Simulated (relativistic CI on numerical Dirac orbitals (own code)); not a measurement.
Level scheme of Fm XLVII

Computed by Dirac-Coulomb-Breit CI, KLI orbitals optimised for each configuration, model QED (radiative potential, 1s self-energy scaled to tabulated hydrogen-like ionisation energies), unscaled Slater integrals (own radial code, finite nucleus).

Configurations in the expansion (outside the closed core [Ar] 3d10 4d10): 4s²4p⁶4f⁸, 4s²4p⁶4f⁷5s, 4s²4p⁵4f⁹, 4s4p⁶4f⁹, 4p⁶4f⁹5s. Levels of other configurations are missing.

The lowest level is 4s²4p⁶4f⁸ ⁵G6, with 32 % of that term; Hund's rules for 4s²4p⁶4f⁸ give ⁷F with J = 6, of which the calculation keeps J, while another term leads.

```csv
No.,Configuration,Term,J,E (eV),%,Next component (%),jj configuration (%)
1,4s²4p⁶4f⁸,⁵G,6,0.0000,32,23 ³H,4f7/2^2 (88)
2,4s²4p⁶4f⁸,³F,4,1.8187,26,23 ⁵D,4f7/2^2 (91)
3,4s²4p⁶4f⁸,³P,2,7.3361,25,19 ⁵D,4f7/2^2 (85)
4,4s²4p⁶4f⁸,³P,0,14.6913,40,29 ⁵D,4f7/2^2 (62)
5,4s²4p⁶4f⁸,⁷F,5,15.8342,41,28 ⁵G,4f5/2^5 4f7/2^3 (87)
6,4s²4p⁶4f⁸,⁷F,6,17.0072,34,20 ³K,4f5/2^5 4f7/2^3 (82)
7,4s²4p⁶4f⁸,⁷F,3,17.7495,29,24 ⁵D,4f5/2^5 4f7/2^3 (89)
8,4s²4p⁶4f⁸,⁵D,4,20.8725,26,23 ³H,4f5/2^5 4f7/2^3 (87)
9,4s²4p⁶4f⁸,⁵D,1,21.0068,38,31 ⁷F,4f5/2^5 4f7/2^3 (84)
10,4s²4p⁶4f⁸,³M,10,21.5999,40,32 ⁵L,4f5/2^5 4f7/2^3 (96)
11,4s²4p⁶4f⁸,³I,7,22.3446,27,22 ³K,4f5/2^5 4f7/2^3 (98)
12,4s²4p⁶4f⁸,³K,8,24.3395,34,20 ⁵I,4f5/2^5 4f7/2^3 (95)
13,4s²4p⁶4f⁸,³G,5,24.7488,21,16 ³H,4f5/2^5 4f7/2^3 (94)
14,4s²4p⁶4f⁸,³L,9,25.4480,28,25 ⁵K,4f5/2^5 4f7/2^3 (94)
15,4s²4p⁶4f⁸,³F,3,26.3241,20,19 ³G,4f5/2^5 4f7/2^3 (91)
16,4s²4p⁶4f⁸,³H,6,26.4548,30,19 ³I,4f5/2^5 4f7/2^3 (94)
17,4s²4p⁶4f⁸,³H,5,26.6628,24,21 ³G,4f5/2^5 4f7/2^3 (97)
18,4s²4p⁶4f⁸,³F,2,27.8721,39,26 ⁵G,4f5/2^5 4f7/2^3 (86)
19,4s²4p⁶4f⁸,³I,7,28.2149,30,21 ³K,4f5/2^5 4f7/2^3 (95)
20,4s²4p⁶4f⁸,⁵P,2,30.4089,22,21 ³P,4f5/2^5 4f7/2^3 (75)
21,4s²4p⁶4f⁸,⁵G,4,30.9291,20,19 ³F,4f5/2^5 4f7/2^3 (73)
22,4s²4p⁶4f⁸,⁵D,3,31.1747,29,17 ³F,4f5/2^5 4f7/2^3 (89)
23,4s²4p⁶4f⁸,⁵H,6,31.8491,23,22 ³H,4f5/2^5 4f7/2^3 (85)
24,4s²4p⁶4f⁸,³H,4,32.2407,34,21 ¹G,4f5/2^5 4f7/2^3 (90)
25,4s²4p⁶4f⁸,³K,8,32.6173,34,20 ⁵K,4f5/2^5 4f7/2^3 (89)
26,4s²4p⁶4f⁸,³F,2,32.7483,24,16 ³D,4f5/2^5 4f7/2^3 (74)
27,4s²4p⁶4f⁸,³H,5,34.2189,24,20 ³I,4f5/2^5 4f7/2^3 (77)
28,4s²4p⁶4f⁸,⁷F,4,34.7389,41,19 ⁵D,4f5/2^4 4f7/2^4 (82)
29,4s²4p⁶4f⁸,³P,0,35.7177,44,32 ⁵D,4f5/2^5 4f7/2^3 (33)
30,4s²4p⁶4f⁸,³D,1,35.9380,27,27 ⁵F,4f5/2^5 4f7/2^3 (81)
```

Energies count from the lowest computed level. Filled j subshells are mostly left out of the jj labels.

The mean weight of the leading LS term, summed over parents, in these 30 levels is 30 %, and that of the leading jj configuration (from the same eigenvectors) 85 %, so jj coupling describes them better and the LS labels are nominal.

At this charge energies of transitions that change n are usually good to better than 1 %, and those within a shell (Δn = 0) to a few per cent.

LS names give the leading component of a level, which can be under half, so a name can repeat, a term be missing and a line seem to break the LS rules.

Time and hardware: the run behind this needed 2.6 s (wall time) on one thread (processor not recorded).
